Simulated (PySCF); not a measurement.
# Correlation energy of Rn (radon, neutral)

[Xe] 4f14 5d10 6s2 6p5 6d1, one real determinant (an excited configuration). Computed with PySCF 2.14 in aug-cc-pVQZ-PP with one added diffuse shell each of s, p, d, f, g type with ECP60MDF (8s8p6d4f3g, 117 functions), with scalar relativity through the core potential. Frozen: 5s2 5p6 5d10; 8 electrons correlated.

MP2 pair energies summed by pair of shells (mhartree):

```tsv
pair	energy	share (%)
6p-6p	-71.27	55.6
6s-6p	-38.47	30.0
6p-6d	-10.29	8.0
6s-6s	-6.51	5.1
6s-6d	-1.60	1.3
```

Total MP2 correlation energy: -128.14 mhartree.

Same-spin part -29.94 and opposite-spin part -98.20 mhartree; SCS-MP2 scales them by 1/3 and 6/5 to -127.82 mhartree.

The reference is one real determinant that mixes LS terms of this configuration.
